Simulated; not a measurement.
# Molecular dynamics of BCl2H4N

Input:

```yaml
crystal:
  periodic: [false, false, false]
  atoms:
    - { symbol: B, position_ang: [-0.09462, 0.278498, 0.24552] }
    - { symbol: "N", position_ang: [-0.073219, 0.110824, 1.778115] }
    - { symbol: H, position_ang: [-0.841742, -0.389345, 2.185568] }
    - { symbol: H, position_ang: [0.808902, -0.13759, 2.186909] }
    - { symbol: Cl, position_ang: [1.509049, 0.016602, -0.555904] }
    - { symbol: Cl, position_ang: [-1.573599, -0.401444, -0.550397] }
    - { symbol: H, position_ang: [-0.281354, 1.646102, 0.249394] }
    - { symbol: H, position_ang: [-0.243816, 1.330153, 1.191196] }
basis:
  gaussian: { orbitals: def2-SVP }
hamiltonian:
  xc: hf
md:
  timestep: 0.5
  n_steps: 200
  ensemble: nve
  temperature: 300.0
  initial_velocities: maxwell_boltzmann
  seed: 7438
```

Command:

```bash
$ dft run input.yaml --threads 1 --pin off --max-ram 2048MiB --backend cpu --events-out ev --progress --plain --runs-dir out
```

It starts at the highest image of a converged band. Of that band: Neighbouring images differ by up to 1.5 eV, so the band resolves the path poorly. A vibrational analysis at the climbing image gives one clearly imaginary mode, 1852i cm⁻¹: a first-order saddle point.

Output, in part (one step line in 4, the closing report, with atoms numbered from 0):

```
md step     0: t =     0.00 fs  T =   300.0 K  F+E_penalty+E_count = -27214.97962382 eV  E_kin = 0.232668 eV  conserved = -27214.74695582 eV  (36 SCF iters)
md step     4: t =     2.00 fs  T =   151.0 K  F+E_penalty+E_count = -27214.86171676 eV  E_kin = 0.117105 eV  conserved = -27214.74461160 eV  (27 SCF iters)
md step     8: t =     4.00 fs  T =   130.2 K  F+E_penalty+E_count = -27214.84633644 eV  E_kin = 0.100982 eV  conserved = -27214.74535425 eV  (35 SCF iters)
md step    12: t =     6.00 fs  T =   152.7 K  F+E_penalty+E_count = -27214.86309132 eV  E_kin = 0.118402 eV  conserved = -27214.74468929 eV  (34 SCF iters)
md step    16: t =     8.00 fs  T =   372.5 K  F+E_penalty+E_count = -27215.03404357 eV  E_kin = 0.288862 eV  conserved = -27214.74518141 eV  (33 SCF iters)
md step    20: t =    10.00 fs  T =   820.4 K  F+E_penalty+E_count = -27215.38101189 eV  E_kin = 0.636292 eV  conserved = -27214.74471953 eV  (33 SCF iters)
md step    24: t =    12.00 fs  T =  1532.4 K  F+E_penalty+E_count = -27215.93350614 eV  E_kin = 1.188483 eV  conserved = -27214.74502304 eV  (32 SCF iters)
md step    28: t =    14.00 fs  T =  2622.5 K  F+E_penalty+E_count = -27216.79094611 eV  E_kin = 2.033912 eV  conserved = -27214.75703379 eV  (33 SCF iters)
md step    32: t =    16.00 fs  T =  2153.9 K  F+E_penalty+E_count = -27216.41681036 eV  E_kin = 1.670456 eV  conserved = -27214.74635432 eV  (33 SCF iters)
md step    36: t =    18.00 fs  T =  1843.4 K  F+E_penalty+E_count = -27216.17542210 eV  E_kin = 1.429702 eV  conserved = -27214.74571992 eV  (33 SCF iters)
md step    40: t =    20.00 fs  T =  2298.0 K  F+E_penalty+E_count = -27216.53186819 eV  E_kin = 1.782261 eV  conserved = -27214.74960726 eV  (33 SCF iters)
md step    44: t =    22.00 fs  T =  2084.5 K  F+E_penalty+E_count = -27216.36778434 eV  E_kin = 1.616634 eV  conserved = -27214.75114998 eV  (35 SCF iters)
md step    48: t =    24.00 fs  T =  1885.0 K  F+E_penalty+E_count = -27216.21221034 eV  E_kin = 1.461955 eV  conserved = -27214.75025557 eV  (35 SCF iters)
md step    52: t =    26.00 fs  T =  1916.4 K  F+E_penalty+E_count = -27216.23565935 eV  E_kin = 1.486287 eV  conserved = -27214.74937241 eV  (36 SCF iters)
md step    56: t =    28.00 fs  T =  1399.8 K  F+E_penalty+E_count = -27215.82940664 eV  E_kin = 1.085649 eV  conserved = -27214.74375769 eV  (36 SCF iters)
md step    60: t =    30.00 fs  T =  1808.8 K  F+E_penalty+E_count = -27216.15513414 eV  E_kin = 1.402822 eV  conserved = -27214.75231212 eV  (36 SCF iters)
md step    64: t =    32.00 fs  T =  1561.6 K  F+E_penalty+E_count = -27215.95449109 eV  E_kin = 1.211143 eV  conserved = -27214.74334784 eV  (36 SCF iters)
md step    68: t =    34.00 fs  T =  1476.7 K  F+E_penalty+E_count = -27215.89722662 eV  E_kin = 1.145248 eV  conserved = -27214.75197891 eV  (36 SCF iters)
md step    72: t =    36.00 fs  T =   722.8 K  F+E_penalty+E_count = -27215.30446055 eV  E_kin = 0.560577 eV  conserved = -27214.74388339 eV  (37 SCF iters)
md step    76: t =    38.00 fs  T =   782.3 K  F+E_penalty+E_count = -27215.35330400 eV  E_kin = 0.606702 eV  conserved = -27214.74660193 eV  (37 SCF iters)
md step    80: t =    40.00 fs  T =   903.2 K  F+E_penalty+E_count = -27215.44997504 eV  E_kin = 0.700489 eV  conserved = -27214.74948608 eV  (36 SCF iters)
md step    84: t =    42.00 fs  T =  1328.2 K  F+E_penalty+E_count = -27215.77996686 eV  E_kin = 1.030062 eV  conserved = -27214.74990482 eV  (36 SCF iters)
md step    88: t =    44.00 fs  T =  1761.7 K  F+E_penalty+E_count = -27216.11791205 eV  E_kin = 1.366331 eV  conserved = -27214.75158129 eV  (37 SCF iters)
md step    92: t =    46.00 fs  T =  1130.8 K  F+E_penalty+E_count = -27215.62065983 eV  E_kin = 0.877033 eV  conserved = -27214.74362698 eV  (37 SCF iters)
md step    96: t =    48.00 fs  T =  1341.5 K  F+E_penalty+E_count = -27215.79009511 eV  E_kin = 1.040429 eV  conserved = -27214.74966639 eV  (36 SCF iters)
md step   100: t =    50.00 fs  T =  1495.2 K  F+E_penalty+E_count = -27215.90554389 eV  E_kin = 1.159628 eV  conserved = -27214.74591591 eV  (35 SCF iters)
md step   104: t =    52.00 fs  T =  1789.3 K  F+E_penalty+E_count = -27216.13839208 eV  E_kin = 1.387690 eV  conserved = -27214.75070201 eV  (35 SCF iters)
md step   108: t =    54.00 fs  T =  1475.7 K  F+E_penalty+E_count = -27215.89260957 eV  E_kin = 1.144488 eV  conserved = -27214.74812195 eV  (37 SCF iters)
md step   112: t =    56.00 fs  T =  1102.1 K  F+E_penalty+E_count = -27215.60018298 eV  E_kin = 0.854731 eV  conserved = -27214.74545162 eV  (37 SCF iters)
md step   116: t =    58.00 fs  T =  1119.8 K  F+E_penalty+E_count = -27215.61768804 eV  E_kin = 0.868452 eV  conserved = -27214.74923556 eV  (36 SCF iters)
md step   120: t =    60.00 fs  T =  1166.3 K  F+E_penalty+E_count = -27215.64996909 eV  E_kin = 0.904522 eV  conserved = -27214.74544660 eV  (37 SCF iters)
md step   124: t =    62.00 fs  T =  1607.8 K  F+E_penalty+E_count = -27216.00019511 eV  E_kin = 1.246959 eV  conserved = -27214.75323643 eV  (32 SCF iters)
md step   128: t =    64.00 fs  T =  1014.3 K  F+E_penalty+E_count = -27215.53075539 eV  E_kin = 0.786656 eV  conserved = -27214.74409920 eV  (33 SCF iters)
md step   132: t =    66.00 fs  T =  1208.7 K  F+E_penalty+E_count = -27215.68647622 eV  E_kin = 0.937432 eV  conserved = -27214.74904453 eV  (31 SCF iters)
md step   136: t =    68.00 fs  T =  1299.7 K  F+E_penalty+E_count = -27215.75718676 eV  E_kin = 1.007984 eV  conserved = -27214.74920235 eV  (32 SCF iters)
md step   140: t =    70.00 fs  T =  1301.3 K  F+E_penalty+E_count = -27215.75582366 eV  E_kin = 1.009262 eV  conserved = -27214.74656146 eV  (32 SCF iters)
md step   144: t =    72.00 fs  T =  1636.6 K  F+E_penalty+E_count = -27216.01945928 eV  E_kin = 1.269247 eV  conserved = -27214.75021229 eV  (33 SCF iters)
md step   148: t =    74.00 fs  T =  1468.7 K  F+E_penalty+E_count = -27215.88466650 eV  E_kin = 1.139092 eV  conserved = -27214.74557461 eV  (36 SCF iters)
md step   152: t =    76.00 fs  T =  1678.9 K  F+E_penalty+E_count = -27216.05270411 eV  E_kin = 1.302107 eV  conserved = -27214.75059758 eV  (32 SCF iters)
md step   156: t =    78.00 fs  T =  1453.5 K  F+E_penalty+E_count = -27215.87200207 eV  E_kin = 1.127300 eV  conserved = -27214.74470223 eV  (32 SCF iters)
md step   160: t =    80.00 fs  T =  1900.7 K  F+E_penalty+E_count = -27216.22941423 eV  E_kin = 1.474126 eV  conserved = -27214.75528779 eV  (33 SCF iters)
md step   164: t =    82.00 fs  T =  1298.2 K  F+E_penalty+E_count = -27215.75207156 eV  E_kin = 1.006823 eV  conserved = -27214.74524832 eV  (33 SCF iters)
md step   168: t =    84.00 fs  T =  1132.9 K  F+E_penalty+E_count = -27215.62448930 eV  E_kin = 0.878643 eV  conserved = -27214.74584638 eV  (33 SCF iters)
md step   172: t =    86.00 fs  T =  1498.1 K  F+E_penalty+E_count = -27215.91473229 eV  E_kin = 1.161875 eV  conserved = -27214.75285726 eV  (33 SCF iters)
md step   176: t =    88.00 fs  T =  1328.0 K  F+E_penalty+E_count = -27215.77258572 eV  E_kin = 1.029968 eV  conserved = -27214.74261805 eV  (33 SCF iters)
md step   180: t =    90.00 fs  T =  2070.0 K  F+E_penalty+E_count = -27216.36034487 eV  E_kin = 1.605395 eV  conserved = -27214.75494946 eV  (33 SCF iters)
md step   184: t =    92.00 fs  T =  1695.1 K  F+E_penalty+E_count = -27216.06050478 eV  E_kin = 1.314645 eV  conserved = -27214.74586026 eV  (33 SCF iters)
md step   188: t =    94.00 fs  T =  1720.9 K  F+E_penalty+E_count = -27216.08257315 eV  E_kin = 1.334676 eV  conserved = -27214.74789669 eV  (33 SCF iters)
md step   192: t =    96.00 fs  T =  1602.3 K  F+E_penalty+E_count = -27215.99719365 eV  E_kin = 1.242688 eV  conserved = -27214.75450594 eV  (35 SCF iters)
md step   196: t =    98.00 fs  T =  1155.8 K  F+E_penalty+E_count = -27215.64220801 eV  E_kin = 0.896369 eV  conserved = -27214.74583864 eV  (33 SCF iters)
md step   200: t =   100.00 fs  T =  1364.5 K  F+E_penalty+E_count = -27215.80864350 eV  E_kin = 1.058223 eV  conserved = -27214.75042054 eV  (35 SCF iters)
Total energy: -27215.80864350 eV, -1000.1625201110 hartree
Atom 0 at    -0.132435     0.359963     0.281318 Å, force     1.285272    -0.527211    -1.716707 eV/Å
Atom 1 at    -0.066679     0.185269     1.979256 Å, force     0.362996    -0.579872    -2.991334 eV/Å
Atom 2 at    -1.065835     0.561830     2.026377 Å, force     2.230288    -1.620870     1.357099 eV/Å
Atom 3 at     0.229366    -0.815016     1.890089 Å, force    -1.625242     1.106058     1.432548 eV/Å
Atom 4 at     1.544255     0.026011    -0.604150 Å, force    -0.812564    -0.515007     1.178834 eV/Å
Atom 5 at    -1.603654    -0.448854    -0.609643 Å, force     0.725733    -0.459985     1.349495 eV/Å
Atom 6 at    -0.308414     1.431448     0.061759 Å, force    -0.425835     2.886064     0.210673 eV/Å
Atom 7 at     0.720381     0.699395     2.436244 Å, force    -1.740646    -0.289177    -0.820609 eV/Å
Dipole moment:    -0.030050     0.116699     1.469120 e Å
```

All steps were run. The conserved energy stayed within 1.3 meV per atom of its start (net change -0.43 meV per atom), so the integration is sound. The kinetic energy rose, since the run started high on the potential surface and went downhill. A run of 0.1 ps of so small a system gives no equilibrium averages. The orbitals stay closed-shell, which can raise the energy where a bond breaks towards radicals; this wasn't checked here.

Between its relaxed ends the band would form B1–H7, N2–H8 and break H7–H8. These pairs go: B1–H7 1.38 → 1.11 Å, N2–H8 1.36 → 1.05 Å, H7–H8 0.99 → 2.69 Å. In the last frame they stand as after the step (other bonds may differ from the relaxed reactants and products). Also parted: B1–H8 1.42 → 2.34 Å. It ends as one piece, BCl2H4N. Pairs count as bonded within 1.25 times the sum of covalent radii (0.12 Å more for H–H).

Last frame:

```xyz
8
Properties=species:S:1:pos:R:3
B -0.132 0.360 0.281
N -0.067 0.185 1.979
H -1.066 0.562 2.026
H 0.229 -0.815 1.890
Cl 1.544 0.026 -0.604
Cl -1.604 -0.449 -0.610
H -0.308 1.431 0.062
H 0.720 0.699 2.436
```

The run took 3.8 min on 1 thread of Arm Neoverse V2 (shared host), peak memory 0.15 GiB.
